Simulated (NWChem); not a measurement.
System meant: CH₇AlS; SMILES of its parts S.[CH3][AlH2]

Input file for NWChem:

```
start job
memory heap 200 mb stack 900 mb global 1100 mb
geometry units angstroms noautosym nocenter noautoz
  Al    -0.780887    -0.806465    -0.000738
  H     -1.598252    -0.650707     1.380129
  H     -1.582848    -0.640148    -1.389434
  C      0.928112    -1.813291     0.005543
  H      1.549280    -1.618421    -0.895022
  H      0.726634    -2.907276     0.014462
  H      1.550546    -1.604670     0.902195
  S      0.119934     1.626148     0.012445
  H      1.051754     1.475783     0.997496
  H      1.058447     1.483446    -0.967474
end
basis spherical
  * library 6-31g*
end
dft
  xc m06-l
  iterations 150
end
property
  shielding
end
task dft property
```

End of the output:

```
 Vector   24  Occ=0.000000D+00  E= 1.658037D-02
              MO Center= -7.0D-01, -7.4D-01, -9.3D-04, r^2= 5.5D+00
   Bfn.  Coefficient  Atom+Function         Bfn.  Coefficient  Atom+Function
  ----- ------------  ---------------      ----- ------------  ---------------
    12      0.723690   1 Al py               53      0.561555   8 S  px
     8      0.516771   1 Al py               62     -0.507502   9 H  s
    64     -0.508531  10 H  s                54      0.261805   8 S  py
    11      0.252639   1 Al px               49      0.234660   8 S  px
     7      0.226250   1 Al px               52      0.190912   8 S  s

 center of mass
 --------------
 x =  -0.08043864 y =   0.09629905 z =   0.01180175

 moments of inertia (a.u.)
 ------------------
         599.207096307982          -4.477206314467          -0.669211715685
          -4.477206314467         168.794425587586          -1.801880600432
          -0.669211715685          -1.801880600432         714.852875761547

     Multipole analysis of the density
     ---------------------------------

     L   x y z        total         alpha         beta         nuclear
     -   - - -        -----         -----         ----         -------
     0   0 0 0     -0.000000    -21.000000    -21.000000     42.000000

     1   1 0 0      1.111687      0.469250      0.469250      0.173186
     1   0 1 0      0.871998      0.254033      0.254033      0.363931
     1   0 0 1      0.007815     -0.246610     -0.246610      0.501034

     2   2 0 0    -28.221351    -60.435359    -60.435359     92.649366
     2   1 1 0      2.235366      2.408174      2.408174     -2.580982
     2   1 0 1      0.016552     -0.176657     -0.176657      0.369867
     2   0 2 0    -26.100553   -172.589611   -172.589611    319.078669
     2   0 1 1      0.022433     -0.449910     -0.449910      0.922254
     2   0 0 2    -27.450185    -26.909794    -26.909794     26.369403

          -----------------------------------------
          Chemical Shielding Tensors (GIAO, in ppm)
          -----------------------------------------

 ------------------------------------------------------------------------
  xm06: d2 not coded                    0
 ------------------------------------------------------------------------
 ------------------------------------------------------------------------
  current input line :
    25: task dft property
 ------------------------------------------------------------------------
 ------------------------------------------------------------------------
 This error has not yet been assigned to a category
 ------------------------------------------------------------------------
 For more information see the NWChem manual at https://nwchemgit.github.io

0: xm06: d2 not coded:Received an Error in Communication
```

**Question.** What is wrong, and how is it mended?

**Answer.** The program stopped with an error. Cause: this functional's second derivatives, which shieldings need, aren't coded here; the fix takes a hybrid GGA instead. This input runs:
```
start job
memory heap 200 mb stack 900 mb global 1100 mb
geometry units angstroms noautosym nocenter noautoz
  Al    -0.780887    -0.806465    -0.000738
  H     -1.598252    -0.650707     1.380129
  H     -1.582848    -0.640148    -1.389434
  C      0.928112    -1.813291     0.005543
  H      1.549280    -1.618421    -0.895022
  H      0.726634    -2.907276     0.014462
  H      1.550546    -1.604670     0.902195
  S      0.119934     1.626148     0.012445
  H      1.051754     1.475783     0.997496
  H      1.058447     1.483446    -0.967474
end
basis spherical
  * library 6-31g*
end
dft
  xc pbe0
  iterations 150
end
property
  shielding
end
task dft property
```
It converges to -682.57111 Ha (PBE0/6-31G* (spherical d), GIAO).
